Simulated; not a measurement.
System: C4H10Zn, charge 0, multiplicity 1. SMILES: [CH2](C)[Zn][CH2]C
Coordinates optimised at B3LYP-D3(BJ)/def2-TZVP:
```xyz
15

Zn    -0.3638    -0.1415    -0.0001
C     -0.3895    -0.0641     1.9702
C      0.9475     0.3107     2.6262
H     -0.7266    -1.0380     2.3391
H     -1.1645     0.6496     2.2674
H      0.8731     0.3374     3.7181
H      1.7367    -0.4028     2.3772
H      1.2958     1.2955     2.3057
C     -0.3290    -0.2155    -1.9705
C      0.9102     0.4121    -2.6254
H     -1.2354     0.2746    -2.3399
H     -0.4177    -1.2652    -2.2680
H      0.8742     0.3425    -3.7174
H      1.0095     1.4713    -2.3761
H      1.8322    -0.0785    -2.3044
```
Charge 0, spin multiplicity 1.

Computed values are from the program. Cores are frozen in the correlated levels unless marked. UHF or UKS for open shells. Spin-orbit coupling is left out. The frozen core is the preceding noble-gas configuration, with the filled d and f shells of earlier blocks. No relativistic terms. CBS marks a two-point X^-3 extrapolation of the correlation energy; Hartree-Fock from the larger set.

Q: What is the dipole moment at CCSD(T)/def2-SVPD?

A: 0.22 D.

Q: What is the T1 diagnostic at CCSD/def2-QZVPPD?

A: 0.013.

Q: What is the total energy at CCSD(T)/CBS(def2-TZVPPD,def2-QZVPPD)?

A: -1936.5765 Eh.

Q: What is the atomisation energy De at CCSD(T)/CBS(def2-TZVPPD,def2-QZVPPD)?

A: 5373.2 kJ/mol.
